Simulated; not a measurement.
Species: Hs11+. Configuration: [Rn] 5f11. Method: Dirac Kohn-Sham, BLYP, spin-unpolarised, spherical densities, finite nucleus; open shells fill j = l - 1/2 first; Fermi nuclear charge, rms radius 5.97 fm (estimated from 0.836 A^(1/3) + 0.57 fm); computed with a radial shooting solver on a logarithmic mesh with Libxc functionals.

Normalised radial functions P(r) = r R(r) (large component), r in bohr:

```
   r/bohr * 6s1/2 (the largest magnitude, 1.2, reaches the edge; | marks zero)
 0.001936                             |   *
 0.002582                             |   *
 0.003444                             |   *
 0.004557                             |   *
 0.006078                             |  *
 0.008106                             | *
  0.01073                             *
  0.01431                           * |
  0.01893                        *    |
  0.02525                       *     |
  0.03367                        *    |
  0.04455                            *|
  0.05942                             |   *
  0.07925                             |       *
   0.1049                             |     *
   0.1399                         *   |
   0.1865                 *           |
   0.2468                        *    |
   0.3292                             |          *
   0.4391                             |              *
   0.5809                           * |
   0.7748     *                       |
    1.033  *                          |
    1.367             *               |
    1.824                        *    |
    2.432                            *|
    3.218                             *
```

6s1/2: eigenvalue -274.89 eV, 5 radial nodes at r = 0.0111, 0.0481, 0.125, 0.271, 0.566 bohr, <r> = 0.978 bohr, 90 % of the charge inside 1.37 bohr.

The calculation behind this took 0.17 s of wall time on one thread (processor not recorded).
